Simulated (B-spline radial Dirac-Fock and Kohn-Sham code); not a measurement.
Atomic roentgenium: differential elastic cross section for electrons at 83.3 eV

Level of theory: relativistic (Dirac) partial waves in the static field of the Dirac-Fock atom with Furness-McCarthy exchange, without polarisation or absorption potentials; a radial atomic solver. Below a few hundred eV the neglected polarisation potential matters, most of all at small angles.

The run's input, task.json:

```json
{"items": [{
  "Z": 111,
  "q": 0,
  "cfg": [[1, 0, 2], [2, 0, 2], [2, 1, 6], [3, 0, 2], [3, 1, 6], [3, 2, 10], [4, 0, 2], [4, 1, 6], [4, 2, 10], [4, 3, 14], [5, 0, 2], [5, 1, 6], [5, 2, 10], [5, 3, 14], [6, 0, 2], [6, 1, 6], [6, 2, 10], [7, 0, 1]],
  "A": 282,
  "rrms": 6.0522,
  "do": "elastic",
  "energies": [[83.3, 0]],
  "theta": [0, 0.5, 1, 2, 4, 8, 12, 16, 24, 32, 45, 60, 75, 90, 105, 120, 135, 150, 165, 180]
}]}
```

Run with: `python xray2_run.py task.json out`

```
θ (°)  dσ/dΩ (a₀²/sr)  Sherman function
    0            95.5             0.000
  0.5            95.4             0.001
    1            95.3             0.001
    2            94.5             0.003
    4            91.5             0.005
    8            80.6             0.011
   12            65.5             0.019
   16            49.1             0.030
   24            22.0             0.071
   32            7.55             0.165
   45            2.03             0.177
   60            1.35            -0.206
   75           0.325            -0.909
   90           0.681            -0.215
  105           0.496            -0.215
  120           0.172            -0.681
  135           0.184            -0.362
  150          0.0543             0.373
  165            1.20             0.042
  180            2.34             0.000
```

The total elastic cross section is 42.4 a₀², the first transport cross section 8.01 a₀² and the second, weighted with (3/2) sin²θ, 13.3 a₀². The mean deflection is ⟨1 − cos θ⟩ = 0.189, and 5.9 % of the collisions scatter beyond 90°.

On this grid of angles the cross section has minima near 75°, 120°, 150°, from interference among the few low partial waves with large phase shifts.

Phase shifts modulo π (rad) for κ = −1 to −5: 1.306, 1.525, -1.502, 0.991, 0.975.

Values without a named source are computed, but for edge energies of neutral atoms, which are taken from tables.
